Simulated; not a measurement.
Reactions of ClH4NSn (`[NH2][SnH2][Cl]`).

Gas-phase electronic energies from the program, PBE0-D4/def2-TZVP geometries. CCSD(T)/CBS adds triple-zeta CCSD(T) − MP2 to the extrapolated MP2 energy (def2 sets, frozen cores). This one scheme is used for every species, atoms too. DFT in def2-TZVPP. Open shells (•) are unrestricted, without spin–orbit coupling. def2 core potentials past Kr. For Br, Ge, Sn outer-core shells are correlated without core-valence functions, so the limit isn't a true one: a few kJ/mol of doubt a bond, and 10 to 20 or more in all where bonds break to atoms. Scalar relativity is left out up to krypton. One conformer a species, not always the lowest. Close contacts that the SMILES don't draw, and that count in the energies: Cl···B 2.15 Å in `BC(F)Cl`.

| reaction | ωB97X-V (eV) | CCSD/CBS(def2) (eV) | MP2/CBS(def2) (eV) |
| --- | --- | --- | --- |
| `[NH2][SnH2][Cl]` + `BC(F)OC#C` → `C#C[O][SnH2][NH2]` + `BC(F)Cl` | 0.23 | 0.26 | 0.09 |
| `[NH2][SnH2][Cl]` + `[SiH]S` → `[SH][SnH2][Cl]` + `N[SiH]` | -0.58 | -0.59 | -0.58 |
| `[NH2][SnH2][Cl]` + `O[SiH3]` → `[SiH3][O][SnH2][Cl]` + NH₃ | -0.39 | -0.42 | -0.41 |
| `[NH2][SnH2][Cl]` + `C[S][GeH2][OH]` → `C[S][SnH2][Cl]` + `[NH2][GeH2][OH]` | -0.16 | -0.21 | -0.21 |
| `[NH2][SnH2][Cl]` + H• → `[NH2][SnH][Cl]`• + H₂ | -1.30 | -1.36 | -1.24 |
| `[NH2][SnH2][Cl]` + `C=C(F)Br` → `[NH2][SnH2][Br]` + `C=C(F)Cl` | -0.06 | -0.07 | -0.06 |
| `[NH2][SnH2][Cl]` + `CN([SiH3])[SiH2]O` → `[CH3][SnH]([NH2])[Cl]` + `O[SiH2]N[SiH3]` | -0.69 | -0.81 | -0.87 |
| `[NH2][SnH2][Cl]` + `[F][Zn][CH2]S` → `[NH2][SnH]([F])[Cl]` + `S[CH2][ZnH]` | 0.23 | 0.29 | 0.28 |
| `[NH2][SnH2][Cl]` + `[OH]`• → `[NH2][SnH][Cl]`• + H₂O | -1.94 | -2.00 | -2.31 |
| `[NH2][SnH2][Cl]` + H₂S → `[SH][SnH2][Cl]` + NH₃ | -0.59 | -0.62 | -0.65 |

Q: Give the CCSD(T)/CBS values in the same order. (Estimate.)

A: Computed: 0.16, -0.56, -0.42, -0.19, -1.36, -0.06, -0.80, 0.27, -2.08, -0.62 eV.

Largest T1 diagnostic: 0.017, for `[NH2][SnH][Cl]`•.

Wall times of runs on species here (2 to 14 atoms): PBE0-D4/def2-TZVPP single point (27 runs), 0.05 to 10 s each on 2 to 4 threads, plus one NVIDIA H100 GPU for one of the runs; PBE0-D4/def2-TZVP vibrational analysis (20 runs), 0.15 s to 5.9 min each on 2 to 4 threads. They ran on various AMD EPYC, Arm Neoverse and Intel Xeon processors (where recorded). Some hosts and some GPUs were shared, so the times are rough. The program was a development build.
